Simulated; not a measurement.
A search over several starts for the lowest SCF solution of Cu2(O2CCF3)4(NCMe)2 (C₁₂H₆Cu₂F₁₂N₂O₈) at the given spin, in a small basis.

```yaml
crystal:
  periodic: [false, false, false]
  atoms:
    - {symbol: Cu, position_ang: [0.100529, -0.572649, -1.282509]}
    - {symbol: N, position_ang: [0.592548, -0.476392, -3.402753]}
    - {symbol: C, position_ang: [1.428534, 0.180921, -3.889618]}
    - {symbol: C, position_ang: [2.487720, 1.033339, -4.394593]}
    - {symbol: Cu, position_ang: [-0.090096, -0.373738, 1.351529]}
    - {symbol: N, position_ang: [-0.578614, 0.047577, 3.432845]}
    - {symbol: C, position_ang: [-1.401420, 0.786559, 3.813504]}
    - {symbol: C, position_ang: [-2.443433, 1.725546, 4.182300]}
    - {symbol: O, position_ang: [-1.134471, 1.023825, -1.346806]}
    - {symbol: C, position_ang: [-1.742191, 1.354762, -0.293541]}
    - {symbol: C, position_ang: [-2.789861, 2.490872, -0.477717]}
    - {symbol: F, position_ang: [-3.384248, 2.812469, 0.690825]}
    - {symbol: F, position_ang: [-2.187922, 3.595048, -0.959097]}
    - {symbol: F, position_ang: [-3.743890, 2.107747, -1.343171]}
    - {symbol: O, position_ang: [-1.616287, 0.900452, 0.875065]}
    - {symbol: O, position_ang: [1.661858, 0.716624, -0.997778]}
    - {symbol: C, position_ang: [1.802347, 1.334965, 0.091045]}
    - {symbol: C, position_ang: [2.891640, 2.446509, 0.111378]}
    - {symbol: F, position_ang: [3.875425, 2.111659, 0.964843]}
    - {symbol: F, position_ang: [2.354072, 3.614225, 0.508728]}
    - {symbol: F, position_ang: [3.437059, 2.629240, -1.109974]}
    - {symbol: O, position_ang: [1.188369, 1.179762, 1.180715]}
    - {symbol: O, position_ang: [-1.480338, -1.791630, -1.115678]}
    - {symbol: C, position_ang: [-1.817395, -2.220059, 0.021143]}
    - {symbol: C, position_ang: [-2.989444, -3.244621, 0.044052]}
    - {symbol: F, position_ang: [-3.195193, -3.788484, -1.162286]}
    - {symbol: F, position_ang: [-2.741261, -4.228344, 0.924803]}
    - {symbol: F, position_ang: [-4.117095, -2.603365, 0.424530]}
    - {symbol: O, position_ang: [-1.365962, -1.911487, 1.158529]}
    - {symbol: O, position_ang: [1.332961, -2.099475, -0.860114]}
    - {symbol: C, position_ang: [1.770899, -2.256129, 0.313028]}
    - {symbol: C, position_ang: [2.838001, -3.381082, 0.456394]}
    - {symbol: F, position_ang: [3.414846, -3.366055, 1.664928]}
    - {symbol: F, position_ang: [3.795935, -3.231845, -0.478490]}
    - {symbol: F, position_ang: [2.246001, -4.578996, 0.275549]}
    - {symbol: O, position_ang: [1.454024, -1.650173, 1.372164]}
    - {symbol: H, position_ang: [2.091263, 1.759269, -5.131323]}
    - {symbol: H, position_ang: [2.916871, 1.583977, -3.532103]}
    - {symbol: H, position_ang: [3.283394, 0.429015, -4.872743]}
    - {symbol: H, position_ang: [-3.250190, 1.215638, 4.744494]}
    - {symbol: H, position_ang: [-2.032214, 2.546362, 4.802046]}
    - {symbol: H, position_ang: [-2.862754, 2.148161, 3.245900]}
basis:
  gaussian: {orbitals: def2-SVP, fitting: {mean_field: def2-universal-jkfit}, initial_orbitals: start.molden}
magnetization: {spin_polarized: true, initial_magnetization: 2}
hamiltonian: {xc: pbe0, dispersion: d4}
output: {orbitals: {seedname: orbitals}}
```

The file start.molden holds the orbitals of an earlier run on this structure, at another level or in another basis.

```sh
$ dft run in.yaml --threads 2 --pin off --events-out ev --progress --plain --max-ram 32768MiB --backend cuda --devices 0, --max-vram 18GiB
```

Shortened log:

```
Functional definition: PBE0
3230 factors; integrals over basis functions are off by at most 2.4e-1 eV
mean field evaluation 1: about -153645.8878 eV, gradient 1.4e1 eV
mean field evaluation 2: about -153647.0266 eV, gradient 1.2e0 eV
mean field evaluation 4: about -153647.0563 eV, gradient 1.4e-1 eV
mean field evaluation 8: about -153647.0565 eV, gradient 2.2e-5 eV
mean field evaluation 16: about -153647.0688 eV, gradient 4.8e-1 eV
mean field evaluation 32: about -153647.0565 eV, gradient 9.2e-5 eV
mean field -153647.05645709 eV, -5646.4251790825 hartree, gradient 2.2e-5 eV, S^2 2.004492; 3 other end points of the search recorded, 0 dependent functions left out
reference -153647.05652208 eV, -5646.4251814710 hartree; 162, 160 occupied and 406, 408 virtual orbitals, 3230 factors
Total energy: -153648.61539721 eV, -5646.4824690753 hartree
```

It took 33 s on 2 threads of AMD EPYC 7R13 on a shared host and a share (18 GiB) of an NVIDIA H100 80GB HBM3, peak host memory 1.3 GiB.

Single mean-field runs in def2-SVP are fitted with def2-universal-jkfit.
